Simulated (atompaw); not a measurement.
# Ge (Z = 32) PAW (atompaw): all-electron and pseudo phase curves

Ge (Z = 32), PAW, made with atompaw 4.2.0.5 (PBE, scalar-relativistic). Core [Ne], reference 3s2 3p6 3d10 4s1.5 4p2.5. Waves: 3s (bound): rc 1.05 bohr; 4s (bound): rc 1.05 bohr; 3p (bound): rc 0.85 bohr; 4p (bound): rc 0.95 bohr; 3d (bound): rc 1.05 bohr; 3d channel at -0.55 Ry: rc 1.05 bohr. Local part: troulliermartins scheme with l = 3 at 0 Ry, radius 1.05 bohr. Core correction: smooth core density matched at 0.70 bohr. Augmentation charge: besselshape compensation charge, radius 0.80 bohr; PAW radius 1.05 bohr; waves and projectors: custom rrkj gramschmidtortho.

The phase is arctan(r·u′/u) with u = r·R(r), unwrapped; energies in Ry, scanned from -14 to 5 Ry. A pole is an energy at which the radial function vanishes at the test radius. The pseudo phase is shifted by a multiple of π to meet the all-electron one at the reference energy, and phase errors are pseudo minus all-electron; the curves can meet again beyond the range given. Levels narrower than the energy grid can be missing from the lists of poles.

Task: For each channel, where are the poles, and over which energies does the pseudopotential scatter like the atom?

Result:

```csv
channel,radius (bohr),reference energy (Ry),"poles, all-electron","poles, pseudo",unbroken range about the reference energy with phases within 0.05 rad,phase error 1 Ry above the reference energy (rad)
s,1.05,-0.90,-10.50,-10.50,the whole range,-0.000
p,1.05,-0.31,-6.31,-6.31,the whole range,+0.000
d,1.05,-2.22,0.31,0.31,the whole range,-0.000
```

Phases in the s channel:

```
E (Ry)  all-electron  pseudo
-14.00         0.128   0.126
-13.52        -0.464  -0.465
-13.04        -0.931  -0.931
-12.56        -1.197  -1.197
-12.08        -1.350  -1.350
-11.60        -1.446  -1.446
-11.12        -1.511  -1.512
-10.64        -1.559  -1.559
-10.16        -1.596  -1.596
 -9.68        -1.625  -1.626
 -9.20        -1.650  -1.650
 -8.72        -1.671  -1.671
 -8.24        -1.689  -1.689
 -7.76        -1.706  -1.706
 -7.28        -1.720  -1.721
 -6.80        -1.735  -1.735
 -6.32        -1.748  -1.748
 -5.84        -1.761  -1.761
 -5.36        -1.773  -1.773
 -4.88        -1.785  -1.786
 -4.40        -1.798  -1.798
 -3.92        -1.810  -1.810
 -3.44        -1.822  -1.823
 -2.96        -1.835  -1.835
 -2.48        -1.848  -1.849
 -2.00        -1.862  -1.862
 -1.52        -1.877  -1.877
 -1.04        -1.892  -1.892
 -0.56        -1.908  -1.908
 -0.08        -1.926  -1.926
  0.40        -1.945  -1.945
  0.88        -1.965  -1.966
  1.36        -1.988  -1.988
  1.84        -2.013  -2.013
  2.32        -2.040  -2.041
  2.80        -2.071  -2.073
  3.28        -2.106  -2.108
  3.76        -2.146  -2.149
  4.24        -2.191  -2.196
  4.72        -2.243  -2.251
```

The atompaw run behind this took 9.3 s of wall time on one thread (processor not recorded).
